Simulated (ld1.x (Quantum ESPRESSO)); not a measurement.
americium RRKJ: all-electron and pseudo phase curves

Am (Z = 95), norm-conserving RRKJ (Kleinman–Bylander form), made with ld1.x (Quantum ESPRESSO) 7.5 (PW91, scalar-relativistic). Core [Xe] 4f14 5d10 6s2, reference 5f6 6p6 6d0 7s0 7p0 (charge +3). Waves: 6p (bound): rc 2.30 bohr; 6d (bound, empty): rc 2.25 bohr; 5f (bound): rc 1.35 bohr; 7s (bound, empty): rc 2.25 bohr. Local part: the s channel. Core correction: none. rho0 = 0.005.

The phase is arctan(r·u′/u) with u = r·R(r), unwrapped; energies in Ry, scanned from -6 to 5 Ry. A pole is an energy at which the radial function vanishes at the test radius. The pseudo phase is shifted by a multiple of π to meet the all-electron one at the reference energy, and phase errors are pseudo minus all-electron; the curves can meet again beyond the range given. Levels narrower than the energy grid can be missing from the lists of poles.

| channel | radius (bohr) | reference energy (Ry) | poles, all-electron | poles, pseudo | unbroken range about the reference energy with phases within 0.05 rad | phase error 1 Ry above the reference energy (rad) |
| --- | --- | --- | --- | --- | --- | --- |
| s | 2.50 | -1.70 | -5.52, 3.32 | -1.20 | -3.1 to -1.5 | -2.173 |
| p | 2.50 | -3.59 | -2.96 | -2.91 | -4.0 to -1.3 | +0.016 |
| d | 2.50 | -1.70 | 0.16 | 0.33 | below 1.8 | +0.009 |
| f | 2.50 | -2.18 | -1.99, 4.28 | -1.97 | -2.3 to -1.6 | +0.079 |

Phases in the d channel:

| E (Ry) | all-electron | pseudo |
| --- | --- | --- |
| -6.00 | 1.362 | 1.364 |
| -5.74 | 1.354 | 1.356 |
| -5.48 | 1.345 | 1.347 |
| -5.22 | 1.334 | 1.337 |
| -4.96 | 1.323 | 1.326 |
| -4.70 | 1.309 | 1.312 |
| -4.44 | 1.293 | 1.297 |
| -4.18 | 1.273 | 1.278 |
| -3.92 | 1.249 | 1.254 |
| -3.66 | 1.219 | 1.224 |
| -3.40 | 1.179 | 1.185 |
| -3.14 | 1.125 | 1.132 |
| -2.88 | 1.046 | 1.054 |
| -2.62 | 0.922 | 0.931 |
| -2.36 | 0.707 | 0.716 |
| -2.10 | 0.303 | 0.310 |
| -1.84 | -0.320 | -0.319 |
| -1.58 | -0.845 | -0.844 |
| -1.32 | -1.135 | -1.132 |
| -1.06 | -1.295 | -1.290 |
| -0.80 | -1.394 | -1.386 |
| -0.54 | -1.461 | -1.451 |
| -0.28 | -1.510 | -1.497 |
| -0.02 | -1.548 | -1.533 |
| 0.24 | -1.580 | -1.562 |
| 0.50 | -1.608 | -1.587 |
| 0.76 | -1.633 | -1.608 |
| 1.02 | -1.656 | -1.627 |
| 1.28 | -1.679 | -1.644 |
| 1.54 | -1.703 | -1.661 |
| 1.80 | -1.728 | -1.677 |
| 2.06 | -1.755 | -1.693 |
| 2.32 | -1.786 | -1.710 |
| 2.58 | -1.823 | -1.726 |
| 2.84 | -1.869 | -1.745 |
| 3.10 | -1.929 | -1.764 |
| 3.36 | -2.012 | -1.786 |
| 3.62 | -2.134 | -1.811 |
| 3.88 | -2.329 | -1.840 |
| 4.14 | -2.657 | -1.874 |
| 4.40 | -3.154 | -1.915 |
| 4.66 | -3.656 | -1.968 |
| 4.92 | -3.993 | -2.036 |

Timing: the calculation behind this took 4.3 s on one thread (processor not recorded).
